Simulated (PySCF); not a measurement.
**Question.** Give a GFN2-xTB geometry of `CC(C)OC(=O)[O-]`. (Charge -1.)

**Answer.** 
Z-matrix in Å and degrees, rows numbered from 1:
```
C 
C   1  1.5343
C   2  1.5346  1  110.41
O   2  1.3947  1  110.33  3  -122.07
C   4  1.4791  2  117.28  1  -119.09
O   5  1.2222  4  115.99  2     0.37
O   5  1.2171  4  111.32  2  -179.66
H   1  1.0898  2  110.48  3   -59.24
H   1  1.0872  2  109.63  3  -179.54
H   1  1.0888  2  109.77  3    61.38
H   2  1.1044  1  109.00  3   119.76
H   3  1.0889  2  109.85  1   -61.01
H   3  1.0872  2  109.45  1   179.92
H   3  1.0896  2  110.62  1    59.65
```

C5 (carbonate carbon) is planar (angles 132.7°, 116.0° and 111.3°, sum 360.0°, 0.00 Å off the plane of its three neighbours). The C–O distances run from 1.217 Å (C5–O7, drawn single in one of several resonance forms) to 1.479 Å (O4–C5, drawn single), a spread of 0.262 Å. Of the pairs four or more bonds apart, O6···H11 is among the closest relative to their van der Waals radii: 2.09 Å, 77 % of the sum of Bondi's values.

Structure optimised with GFN2-xTB, isolated species.

Point group: Cs (tolerance 0.08 Å). No GFN2-xTB frequencies stand behind this structure, so it isn't proved a minimum. Torsions: C1–C2–O4–C5 -119°, C2–O4–C5–O6 0°.

One conformer stands for the species.

The numbers are calculated, not measured.

The TDDFT B3LYP/def2-SVPD run behind this (14 atoms in its input) took 34 s of wall time on one thread of Arm Neoverse V2, with a peak memory of 0.77 GiB. The host was shared, so the time is rough.
